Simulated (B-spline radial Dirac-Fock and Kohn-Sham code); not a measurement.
EELS cross sections of the Og N1 (4s) edge

System: neutral oganesson, [Rn] 5f14 6d10 7s2 7p6 (predicted ground configuration). These are calculated numbers from a radial finite-basis atomic code; the model is the first Born approximation with generalised oscillator strengths from a Dirac-Hartree-Slater potential (longitudinal and transverse terms; continuum final states only, so no white lines or fine structure). The edge is taken at 3755.0 eV (orbital energy of the model).

The run's input, task.json:

```json
{"items": [{
  "Z": 118,
  "q": 0,
  "cfg": [[1, 0, 2], [2, 0, 2], [2, 1, 6], [3, 0, 2], [3, 1, 6], [3, 2, 10], [4, 0, 2], [4, 1, 6], [4, 2, 10], [4, 3, 14], [5, 0, 2], [5, 1, 6], [5, 2, 10], [5, 3, 14], [6, 0, 2], [6, 1, 6], [6, 2, 10], [7, 0, 2], [7, 1, 6]],
  "A": 295,
  "rrms": 6.1352,
  "do": "eels",
  "beams": [[60, 10], [60, 50], [60, 100], [80, 5], [80, 10], [100, 5], [100, 20], [100, 50], [100, 100], [120, 20], [120, 100], [200, 10], [200, 20], [300, 100]]
}]}
```

Run with: `python xray2_run.py task.json out`

Partial cross sections σ(β, Δ) in barn, integrated over a window Δ above the edge and up to the collection semi-angle β, for parallel illumination:

| E₀ (kV) | β (mrad) | Δ = 25 eV | Δ = 50 eV | Δ = 100 eV | Δ = 200 eV | Δ = 300 eV |
| --- | --- | --- | --- | --- | --- | --- |
| 60 | 10 | 0.0612 | 0.121 | 0.236 | 0.447 | 0.636 |
| 60 | 50 | 0.931 | 1.85 | 3.62 | 6.91 | 9.91 |
| 60 | 100 | ? | ? | ? | ? | ? |
| 80 | 5 | 0.0211 | 0.0417 | 0.0813 | 0.154 | 0.219 |
| 80 | 10 | 0.0807 | 0.160 | 0.312 | 0.590 | 0.840 |
| 100 | 5 | 0.0266 | 0.0526 | 0.103 | 0.194 | 0.276 |
| 100 | 20 | 0.324 | 0.643 | 1.26 | 2.39 | 3.42 |
| 100 | 50 | 1.05 | 2.10 | 4.11 | 7.86 | 11.3 |
| 100 | 100 | 2.09 | 4.61 | 9.00 | 17.0 | 24.4 |
| 120 | 20 | 0.364 | 0.721 | 1.41 | 2.69 | 3.85 |
| 120 | 100 | 2.06 | 4.67 | 9.13 | 17.2 | 24.7 |
| 200 | 10 | 0.190 | 0.377 | 0.736 | 1.40 | 2.00 |
| 200 | 20 | 0.475 | 0.944 | 1.85 | 3.54 | 5.08 |
| 300 | 100 | 1.85 | 5.01 | 9.83 | 18.3 | 26.1 |

Question: Give the row for 60 kV and 100 mrad.

Answer: 2.13 b for 25 eV, 4.46 b for 50 eV, 8.70 b for 100 eV, 16.5 b for 200 eV, 23.8 b for 300 eV.
